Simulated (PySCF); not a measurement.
**What settings do to a single point of Er2N2**

The sound run of Er2N2 (singlet in the valence; each metal's 4f electrons, 11 of them, lie in its core potential, out of spins and levels) uses PySCF 2.14.0, RKS BP86, Er lcecp-1-SVP with ECP57, N def2-SVP; non-relativistic Hamiltonian with scalar-relativistic core potentials where named; density fitting; no spin-orbit coupling, grid (50, 194), threshold 1e-8 Eh and 55 cycles, at the relaxed geometry:

```xyz
4

Er    0.0000    0.0000    1.4999
Er    0.0000    0.0000   -1.4999
N     1.3741    0.0000    0.0000
N    -1.3741    0.0000    0.0000
```

There Er1 has a Mulliken charge of 0.43 e and the dipole about the centre of mass is 0.00 D. Each run below changes one thing and starts from free metal ions and neutral atoms unless it says otherwise; with 55 cycles, smearing, a level shift and second-order steps follow where DIIS fails, and their cycles count. Energy shifts count from the sound run. On f atoms grids over 110 angular points are at least (60, 302).

```json
{"change": "Er2 put 1.1 Å from Er1, limit 69 cycles", "outcome": "converged", "cycles": "12", "energy shift (eV)": "169.87", "largest force component (eV/Å)": "612.53", "charge on Er1 (e)": "-0.49", "dipole about the centre of mass (D)": "2.23"}
{"change": "all coordinates × 1.05", "outcome": "converged", "cycles": "12", "energy shift (eV)": "0.37", "largest force component (eV/Å)": "2.90", "charge on Er1 (e)": "0.48", "dipole about the centre of mass (D)": "0.00"}
{"change": "start from the bare core Hamiltonian, limit 71 cycles", "outcome": "converged", "cycles": "12", "energy shift (eV)": "0.0000", "largest force component (eV/Å)": "0.01", "charge on Er1 (e)": "0.43", "dipole about the centre of mass (D)": "0.00"}
```

Task: How does the run with this change end: threshold 0.0001?

Result: outcome converged, cycles 9, energy shift (eV) 0.0000, largest force component (eV/Å) 0.01, charge on Er1 (e) 0.43, dipole about the centre of mass (D) 0.00.

Unsound on purpose, so not properties of the compound: Er2 put 1.1 Å from Er1, limit 69 cycles.

Forces carry noise of the integration grid, about 0.01 to 0.03 eV/Å.

An lcecp potential fixes the number of 4f electrons, so in runs with it no electron can move into or out of that shell.

Cost: 6 timed runs behind this (inputs of 4 atoms) needed 5.7 to 31 s of wall time each (median 7 s), on 2 threads of Arm Neoverse V1. The hosts were shared with other jobs.
